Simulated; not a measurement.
A nudged elastic band was laid between two geometries of C₂H₉NOSi₂ (15 atoms, charge 0, multiplicity 1).

Computed with an electronic-structure code, RKS PBE-D4/STO-3G.

```
movable images  : 6
climbing image  : no
spring          : 5.0 eV/Å²
optimiser       : quadratic models (default)
start path      : through a guess of the saddle point
force threshold : 0.05 eV/Å
iteration limit : 60
end points      : relaxed
```

Image 0:

```xyz
15
Properties=species:S:1:pos:R:3
C -2.096 0.885 1.344
C -0.830 0.469 1.084
O 0.327 1.217 1.439
Si -0.400 -1.141 0.178
N 0.369 -0.906 -1.379
Si 1.991 -0.241 -1.548
H -2.968 0.283 1.052
H -2.309 1.833 1.865
H -0.073 2.059 1.900
H -1.655 -1.857 -0.011
H 0.529 -1.895 1.011
H -0.293 -0.555 -2.112
H 2.834 -0.887 -0.553
H 2.479 -0.521 -2.892
H 2.072 1.208 -1.348
```

Image 7:

```xyz
15
Properties=species:S:1:pos:R:3
C -2.153 0.924 1.230
C -0.863 0.554 1.018
O 0.246 1.409 1.271
Si -0.335 -1.129 0.319
N 0.427 -1.044 -1.256
Si 2.013 -0.323 -1.510
H -2.987 0.240 1.019
H -2.422 1.916 1.629
H -0.205 2.276 1.624
H -1.545 -1.934 0.224
H 0.631 -1.717 1.238
H -0.249 -0.828 -2.027
H 2.520 -0.742 -2.811
H 2.017 1.142 -1.494
H 2.884 -0.794 -0.445
```

What changes between the two ends?

No bond is made or broken. The dihedral Si4–N5–Si6–H15 goes from -76 to 44°. The two ends are copies of one structure, up to a mirror image or an exchange of like atoms.

What energy profile does the band end with?

The run converged. The highest image is number 3 of 0 to 7, 4.7 kJ/mol above the ends, which have the same energy within 2 meV. No image climbed, so the highest image needn't sit at the top of the path. Limits of this set-up: minimal basis.

```csv
image,path coordinate (Å),energy (kJ/mol),dihedral Si4–N5–Si6–H15 (°)
0,0.00,0.0,-76
1,0.72,0.7,-63
2,1.44,2.8,-48
3,2.16,4.7,-33
4,2.88,4.4,-12
5,3.60,2.8,9
6,4.32,0.9,29
7,5.03,0.0,44
```

What is the geometry of the highest image?


```xyz
15
Properties=species:S:1:pos:R:3
C -2.175 0.935 1.218
C -0.880 0.535 1.122
O 0.210 1.315 1.599
Si -0.321 -1.082 0.301
N 0.401 -0.853 -1.263
Si 2.038 -0.341 -1.608
H -2.996 0.310 0.842
H -2.461 1.894 1.682
H -0.260 2.156 1.990
H -1.508 -1.917 0.168
H 0.670 -1.710 1.167
H -0.269 -0.719 -2.047
H 2.961 -1.476 -1.647
H 2.047 0.318 -2.907
H 2.524 0.583 -0.587
```

The run took 6.5 min on 1 thread of Arm Neoverse N1, with other jobs on the host, peak memory 0.12 GiB.
